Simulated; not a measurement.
The gradient vanishes at this geometry of Sn2Br2 (point group C2h).

```xyz
4

Sn    -0.0081     0.0000    -1.3504
Sn     0.0081     0.0000     1.3504
Br    -2.1735     0.0000    -2.5948
Br     2.1735     0.0000     2.5948
```
Charge 0, spin multiplicity 1.

Q: A frequency calculation with PBE0-D3(BJ)/def2-TZVP with def2 ECPs, restricted as run follows. What does it show?

A: First-order saddle, 41i cm⁻¹. Modes (cm⁻¹): 41i, 13, 52, 158, 245, 261. The lowest imaginary mode moves mainly Br4, Br3, Sn2, Sn1. Stepping along it and relaxing lowers the energy by 38.0 kcal/mol: the atoms rearrange to a folded (butterfly) four-membered ring in which each Br bridges the two Sn atoms, and the point group is then C2v (minimum). The finite-difference Hessian keeps the D3 coordination weights fixed. Spin–orbit coupling is left out, which matters for heavy atoms.
